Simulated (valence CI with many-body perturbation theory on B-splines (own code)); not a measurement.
# Es LXVI in brief

Calculated by valence CI with perturbative core correlation (CI+MBPT): six valence electrons over a frozen Dirac-Fock core [Ar] 3d10, radial functions for each j: 9 s, 9 p, 8 d, 6 f, 3 g, 1 h, with the one-electron correlation potential Σ1, the two-electron term Σ2, the three-electron term Σ3, Breit, model QED; selected CI, second order for the rest, scaled by the run's own slope (own B-spline code, finite nucleus).

The last digits are not significant, and no measured levels were compared; by estimate large intervals hold to a few tenths of a per cent, small ones and those within an open d or f shell to about a per cent. Among the levels kept, up to 680 cm⁻¹ of a level comes from second order outside the variational space, and about a tenth of that is noise between levels of different J, which matters for small intervals.

Levels are named by their leading jj configuration (3d3/2^4 stands for four electrons in 3d with j = 3/2), which in mixed levels can hold well under half, so a name can repeat and another be missing.

Rates and lifetimes use the calculated energies. Strong lines usually hold to 10 to 20 %, long lifetimes can be off by a factor of two.

Question: What is the ground level?

Answer: (4s^2 4p1/2^2 4p3/2^2) J=2, composition 67 % 4s2 4p4 3P + 32 % 4s2 4p4 1D, g = 1.328.

Question: Name the longest-lived excited levels whose lifetime is computed, and their main decay.

Answer: (4s^2 4p1/2^2 4p3/2 4d3/2) J=0 at 251.22 eV lives 1.71 s, mostly by M2 to (4s^2 4p1/2^2 4p3/2^2) J=2; (4s^2 4p1/2^2 4p3/2^2) J=0 at 13.52 eV lives 97.1 ms, mostly by E2 to (4s^2 4p1/2^2 4p3/2^2) J=2; (4s^2 4p1/2^2 4p3/2 4d5/2) J=4 at 339.87 eV lives 252 ns, mostly by M1 to (4s^2 4p1/2^2 4p3/2 4d3/2) J=3.

Question: Among levels below 745.81 eV, which E1 lines absorb most strongly from the ground level?

Answer: to (4s^2 4p1/2 4p3/2^2 4d3/2) J=3 at 1.700 nm, f = 0.749; to (4s^2 4p1/2 4p3/2^2 4d3/2) J=2 at 1.693 nm, f = 0.641; to (4s^2 4p1/2^2 4p3/2 4d5/2) J=3 at 3.426 nm, f = 0.478.

Question: Where does the other parity begin?

Answer: At (4s^2 4p1/2^2 4p3/2 4d3/2) J=2, 246.59 eV.

Question: How well does LS coupling describe the low levels?

Answer: Among the lowest 20 levels the leading LS term, summed over configurations, holds 46 % on average. For single configurations the figures are 45 % in LS and 97 % in jj coupling. Terms mix most in the J = 2 level at 602.39 eV, where the leading one holds 22 %.

Cost: the run behind this needed 13 min (wall time) on one thread of Intel Xeon at 2.3 GHz. The host was shared with other jobs, which can slow a run.
